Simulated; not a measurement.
The numbers below are computed, except where a source is named.
Initial-state core-level shifts of the astatine ion At+ when its valence configuration changes from [Hg] 6p4. Code: a radial shooting solver on a logarithmic mesh with Libxc functionals. Model: scalar-relativistic Kohn-Sham, PBE, spin-polarised, spherical densities, finite nucleus; open shells are filled with parallel spins first (spin-orbit coupling, left out, can overturn this in heavy ions); Fermi nuclear charge, rms radius 5.5391 fm. Shifts are changes of the shell-averaged eigenvalues in eV (positive: less bound); the change of the density at the nucleus, which sets a Mossbauer isomer shift, is in e/bohr^3, on a base of 3.807e+06.

valence                          1s       3s       3d       4s  density at nucleus
[Xe] 4f14 5d10 6s1 6p5       -1.810   -1.795   -1.792   -1.797              -477.5
[Xe] 4f14 5d9 6s2 6p5        -7.047   -7.141   -7.180   -6.963              +113.3
[Xe] 4f14 5d8 6s2 6p6       -14.122  -14.310  -14.393  -13.930              +229.6
[Xe] 4f13 5d10 6s2 6p5      -23.279  -27.352  -27.185  -23.383              +397.6
[Xe] 4f13.5 5d10 6s2 6p4.5  -11.555  -13.574  -13.489  -11.638              +196.9
[Xe] 4f14 5d10 6s1.5 6p4.5   -0.909   -0.902   -0.900   -0.903              -237.3
[Xe] 4f12 5d10 6s2 6p6      -47.235  -55.522  -55.193  -47.187              +809.9

Time and hardware: 8 timed runs behind this took 0.27 to 0.29 s of wall time each (median 0.29 s), on one thread (processor not recorded).
